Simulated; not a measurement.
C3H10O3Sn, triplet, at the geometry of the source list (a higher spin typed on purpose: for a closed-shell molecule this is an excited state) (all electrons, no relativity); WB97X/STO-3G.

Starting point, a job that works:

Here is a job for the program.
Input:
```yaml
crystal:
  periodic: [false, false, false]
  atoms:
    - {symbol: C, position_ang: [-1.06780000, -1.50970000, -0.60420000]}
    - {symbol: C, position_ang: [-1.05330000, -0.20420000, 0.15260000]}
    - {symbol: C, position_ang: [-1.64180000, 0.94380000, -0.63140000]}
    - {symbol: Sn, position_ang: [1.05710000, 0.27300000, 0.71610000]}
    - {symbol: O, position_ang: [2.25900000, -0.03880000, -0.85760000]}
    - {symbol: O, position_ang: [1.84290000, -0.86720000, 2.13940000]}
    - {symbol: O, position_ang: [1.48370000, 2.14480000, 1.24820000]}
    - {symbol: H, position_ang: [-0.51280000, -1.42520000, -1.53370000]}
    - {symbol: H, position_ang: [-0.63560000, -2.31580000, -0.01500000]}
    - {symbol: H, position_ang: [-2.09830000, -1.77410000, -0.84040000]}
    - {symbol: H, position_ang: [-1.54900000, -0.30860000, 1.12010000]}
    - {symbol: H, position_ang: [-2.69330000, 0.73690000, -0.82900000]}
    - {symbol: H, position_ang: [-1.13410000, 1.06360000, -1.58610000]}
    - {symbol: H, position_ang: [-1.57950000, 1.87960000, -0.07820000]}
    - {symbol: H, position_ang: [3.17060000, 0.20830000, -0.71270000]}
    - {symbol: H, position_ang: [2.45990000, -1.52100000, 1.80480000]}
    - {symbol: H, position_ang: [1.69250000, 2.71460000, 0.50700000]}
basis:
  gaussian:
    orbitals: STO-3G
hamiltonian:
  xc: {name: wB97X}
magnetization: {spin_polarized: true, initial_magnetization: 2}
```

It converges to -6306.66467 Eh.

Edit:
```diff
   xc: {name: wB97X}
-magnetization: {spin_polarized: true, initial_magnetization: 2}
+magnetization: {spin_polarized: true, initial_magnetization: 3}
```

Q: What happens when this is run?

A: initial_magnetization was given the multiplicity, not the unpaired electrons. The program stops before any SCF cycle: `Error: a molecule whose nuclei and cores have a total charge of 102 cannot have a net charge of 0 together with 3 unpaired electrons`.

Edit:
Input:
```diff
   gaussian:
-    orbitals: STO-3G
+    orbitals_basis: STO-3G
 hamiltonian:
```

Q: Predict the outcome of the edited job.

A: A key is misspelt. The program stops before any SCF cycle: `Error: YAML parse error: error: line 23 column 5: unknown field 'orbitals_basis', expected one of orbitals, fitting, final_grid, nuclear_model, ghost_atoms, point_charges, symmetry_tolerance_ang, pivot_positions_ang, initial_orbitals, maximum_overlap, occupati`.

Edit:
```diff
-    - {symbol: H, position_ang: [-0.63560000, -2.31580000, -0.01500000]}
+    - {symbol: H, position_ang: [-0.93814000, -1.75153000, -0.42744000]}
```

Q: Predict the outcome of the edited job.

A: Two atoms were placed far too close. The run ends without an error, but with the wrong result: -6303.62632 Eh against -6306.66467 Eh for the correct input (3.04 Eh).

Edit:
```diff
   atoms:
-    - {symbol: C, position_ang: [-1.06780000, -1.50970000, -0.60420000]}
+    - {symbol: C, position: [-1.06780000, -1.50970000, -0.60420000]}
```

Q: What happens when this is run?

A: position was typed without its unit. The program stops before any SCF cycle: `Error: invalid value for 'crystal.atoms': an atom of a molecule in open space has symbol and position_ang alone`.
